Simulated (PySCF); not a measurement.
The PySCF input:
```python
from pyscf import gto, scf, dft

mol = gto.M(
    atom='''
C    -0.001023    0.007108    0.481001
H    -0.003344    0.023236    1.572333
Cl    0.009258    1.673966   -0.112156
Cl    1.446620   -0.846731   -0.071848
Cl   -1.455321   -0.831110   -0.078251
''',
    basis='6-31g**',
    charge=0,
    spin=0,
    verbose=4,
)

mf = dft.RKS(mol)
mf.xc = 'pbe'
mf.kernel()
```

### Question
What dipole moment does PBE/6-31G** run with PySCF give?

### Answer
1.26 D

### Question
What is the computed total energy (PBE/6-31G**)?

### Answer
-1418.6167 Eh

### Question
Estimate the number of basis functions that PBE/6-31G** returns for this input.

### Answer
73
